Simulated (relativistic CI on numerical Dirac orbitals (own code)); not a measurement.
# Line list: Electric-dipole lines, Lr XXXII

Calculated at this level of theory: Dirac-Coulomb-Breit CI, separate exchange-only KLI orbitals for each configuration, model QED (radiative potential, 1s self-energy scaled to tabulated hydrogen-like ionisation energies), unscaled Slater integrals (own radial code, finite nucleus).

CI space (outside the closed core [Kr] 4d10 4f14): 5s2.5p6.5d4, 5s2.5p6.5d3.5f, 5s2.5p5.5d5, 5s2.5p6.5d3.6s, 5s2.5p6.5d3.5g, 5s.5p6.5d5, 5s2.5p6.5d3.6p, 5s2.5p6.5d2.5f.6s, 5s.5p6.5d4.5f, 5s2.5p6.5d2.6s.6p, 5s2.5p6.5d3.6d, 5s2.5p6.5d2.6s2, 5s2.5p6.5d.5f.6s2, 5s2.5p6.5d.5g.6s2, 5s2.5p6.5d.6s2.6p, 5p6.5d6, 5p5.5d7. Double excitations out of closed p, d and f shells are left out; levels of such configurations are missing from the list, as are those of other unlisted configurations, and high levels can miss mixing partners.

| λ vac (nm) | Lower | Upper | A (s⁻¹) | log gf | S velocity/length |
| --- | --- | --- | --- | --- | --- |
| 5.7696 | 5s2.5p6.5d4 3P_0 [1] | 5s2.5p6.5d3.5f 3D°_1 [136] | 4.99e+12 | 0.87 | 0.68 |
| 6.0802 | 5s2.5p6.5d4 5D_2 [4] | 5s2.5p6.5d3.5f 3G°_3 [193] | 2.63e+11 | 0.01 | 0.67 |
| 6.2829 | 5s2.5p6.5d4 5D_1 [2] | 5s2.5p6.5d3.5f 3P°_2 [147] | 3.97e+11 | 0.07 | 0.67 |
| 6.3386 | 5s2.5p6.5d4 3F_4 [3] | 5s2.5p6.5d3.5f 3F°_3 [155] | 2.27e+11 | -0.02 | 0.62 |
| 6.3883 | 5s2.5p6.5d4 3F_4 [3] | 5s2.5p5.5d5 3D°_3 [149] | 3.25e+11 | 0.14 | 0.66 |
| 6.6860 | 5s2.5p6.5d4 5D_2 [7] | 5s2.5p6.5d3.5f 3G°_3 [193] | 2.35e+11 | 0.04 | 0.67 |
| 6.7222 | 5s2.5p6.5d4 3H_4 [8] | 5s2.5p6.5d3.5f 3G°_5 [194] | 2.55e+11 | 0.28 | 0.68 |
| 6.7877 | 5s2.5p6.5d4 3H_5 [10] | 5s2.5p6.5d3.5f 3G°_5 [194] | 4.40e+11 | 0.52 | 0.62 |
| 6.8301 | 5s2.5p6.5d4 1I_6 [12] | 5s2.5p6.5d3.5f 3G°_5 [194] | 4.87e+11 | 0.57 | 0.63 |
| 6.8743 | 5s2.5p6.5d4 3H_5 [10] | 5s2.5p6.5d3.5f 3K°_6 [184] | 1.82e+11 | 0.22 | 0.68 |
| 6.8978 | 5s2.5p6.5d4 5D_1 [2] | 5s2.5p6.5d3.5f 3P°_2 [82] | 2.07e+11 | -0.13 | 0.66 |
| 6.9339 | 5s2.5p6.5d4 1I_6 [12] | 5s2.5p6.5d3.5f 3H°_5 [181] | 2.25e+11 | 0.25 | 0.66 |
| 6.9678 | 5s2.5p6.5d4 1I_6 [12] | 5s2.5p6.5d3.5f 3K°_7 [177] | 2.42e+11 | 0.42 | 0.65 |
| 6.9953 | 5s2.5p6.5d4 3H_5 [10] | 5s2.5p6.5d3.5f 5G°_4 [168] | 2.00e+11 | 0.12 | 0.64 |
| 7.0935 | 5s2.5p6.5d4 1I_6 [12] | 5s2.5p6.5d3.5f 3I°_6 [166] | 1.53e+11 | 0.18 | 0.62 |
| 7.0953 | 5s2.5p6.5d4 3F_4 [3] | 5s2.5p6.5d3.5f 3H°_5 [78] | 1.55e+11 | 0.11 | 0.64 |
| 7.2200 | 5s2.5p6.5d4 3F_4 [3] | 5s2.5p6.5d3.5f 3G°_3 [74] | 1.73e+11 | -0.02 | 0.64 |
| 7.2765 | 5s2.5p6.5d4 3F_3 [5] | 5s2.5p5.5d5 3D°_2 [75] | 3.42e+11 | 0.13 | 0.60 |
| 7.3177 | 5s2.5p6.5d4 3F_4 [3] | 5s2.5p5.5d5 3F°_3 [71] | 1.74e+11 | -0.01 | 0.59 |
| 7.3318 | 5s2.5p6.5d4 3F_4 [3] | 5s2.5p6.5d3.5f 5I°_4 [70] | 2.24e+11 | 0.21 | 0.58 |

Terms are leading LS components. Brackets give the number of a level in order of energy, since labels repeat. The list gives strong lines, with weight on those to low levels, among the lowest 200 of 2221 levels, so that lines to higher ones, which can be the strongest, are missing. Levels whose partners in the same complex of configurations lie outside the list can be far off, and so can their lines. Rates are taken at the computed energies, electric ones in the length gauge. A velocity-to-length ratio far from 1 marks an uncertain rate.

At this charge energies of transitions that change n are usually good to better than 1 %, and those within a shell (Δn = 0) to a few per cent. Terms inside the open d or f shell come out 10 to 20 % too wide with unscaled integrals.

LS names give the leading component of a level, which can be under half, so a name can repeat, a term be missing and a line seem to break the LS rules.

Timing: the calculation behind this needed 2.1 s of wall time on one thread of Arm Neoverse V2. The host was shared with other jobs, which can slow a run.
